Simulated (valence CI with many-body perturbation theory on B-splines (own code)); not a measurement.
# Rf LXIV in brief

Method: configuration interaction combined with many-body perturbation theory (CI+MBPT): five valence electrons over a frozen Dirac-Fock core [Kr], radial functions for each j: 7 s, 7 p, 8 d, 6 f, 4 g, 1 h, with the one-electron correlation potential Σ1, the two-electron term Σ2, the three-electron term Σ3, Breit, model QED; selected CI, second order for the rest, scaled by the run's own slope (own B-spline code, finite nucleus).

No measured spectrum was set against this ion. As an estimate, large intervals hold to a few tenths of a per cent, small ones and those within an open d or f shell to about a per cent. Excitations out of the core, of the other parity, are not computed and may begin above about 225 eV (a cautious bound); beyond it only levels of the ground parity were kept, without lifetimes.

Levels are named by their leading jj configuration (3d3/2^4 stands for four electrons in 3d with j = 3/2), which in mixed levels can hold well under half, so a name can repeat and another be missing.

Rates and lifetimes use the calculated energies. Strong lines usually hold to 10 to 20 %, long lifetimes can be off by a factor of two.

**Question.** What is the ground level?

**Answer.** (4d3/2^4 4d5/2) J=5/2, composition 28 % 4d⁵ ²D + 22 % 4d⁵ ⁴P + 21 % 4d⁵ ²F, g = 1.220.

**Question.** How well does LS coupling describe the low levels?

**Answer.** Among the lowest 20 levels the leading LS term, summed over configurations, holds 50 % on average. For single configurations the figures are 50 % in LS and 99 % in jj coupling. Terms mix most in the J = 5/2 level at 0.00 × 10³ cm⁻¹, where the leading one holds 28 %.

**Question.** What is the ionisation energy?

**Answer.** 4289.2 eV; NIST lists 4287 ± 19 eV (theoretical).

The calculation behind this took 3.8 min of wall time on one thread of Intel Xeon at 2.3 GHz. The host was shared with other jobs, which can slow a run.
